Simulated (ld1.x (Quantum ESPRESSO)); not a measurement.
## nobelium (No): what ld1.x (Quantum ESPRESSO) 7.5 does with a changed input

Command:

```bash
ld1.x < No.in > No.out
```

Input:

```
&input
   title='No', zed=102., rel=2, dft='PBESOL', iswitch=3,
   config='[Rn] 5f13 6d1 6f-2 7s2 7p0', rel_dist='average',
   nld=7, rlderiv=4.45, eminld=-2.0, emaxld=5.0, deld=0.02
 /
 &inputp
   pseudotype=3, zval=30.0, lpaw=.true., tm=.true., lloc=-1, rcloc=2.85,
   nlcc=.true., new_core_ps=.true.,
   which_augfun='PSQ', rmatch_augfun_nc=.true.,
   file_pseudopw='No.UPF', file_wfcaegen='ae.wfc', file_wfcncgen='nc.wfc', file_beta='beta', file_chi='chi', file_wfcusgen='us.wfc'
 /
7
7S  1  0   2.00   0.00  2.30  2.95  0.0
7S  1  0   0.00   0.95  2.30  2.95  0.0
7P  2  1   0.00   0.00  3.05  4.10  0.0
7P  2  1   0.00   0.40  3.05  4.10  0.0
6D  3  2   1.00   0.00  3.45  3.80  0.0
6D  3  2   0.00   0.55  3.45  3.80  0.0
6F  4  3  -2.00   0.10  2.80  3.45  0.0
 &test
   configts(1)='6d1 7s2 7p0'
 /
```

Output:

```
Program LD1 v.7.5

     !!!!!!!!!!!!!!!!!!! WARNING !!!!!!!!!!!!!!!!!!!!!!!
     Message from routine ld1_readin:
     US requires at least two energies per channel 6F
     !!!!!!!!!!!!!!!!!!!!!!!!!!!!!!!!!!!!!!!!!!!!!!!!!!!

     !!!!!!!!!!!!!!!!!!! WARNING !!!!!!!!!!!!!!!!!!!!!!!
     Message from routine ld1_readin:
     US requires at least two energies per channel 6F
     !!!!!!!!!!!!!!!!!!!!!!!!!!!!!!!!!!!!!!!!!!!!!!!!!!!

 %%%%%%%%%%%%%%%%%%%%%%%%%%%%%%%%%%%%%%%%%%%%%%%%%%%%%%%%%%%%%%%%%%%%%%%%%%%%%%
     Error in routine ld1_readin (1):
     supplied ( 30.00) and calculated (  3.00) valence charge do not match
 %%%%%%%%%%%%%%%%%%%%%%%%%%%%%%%%%%%%%%%%%%%%%%%%%%%%%%%%%%%%%%%%%%%%%%%%%%%%%%

     stopping ...
```

Problem. This input was made by a single change from one that runs to its end. What was changed?

Solution. The change: valence charge typed as zval=30.0. The program refuses the input: "ld1_readin: supplied ( 30.00) and calculated (  3.00) valence charge do not match". Messages: US requires at least two energies per channel 6F.
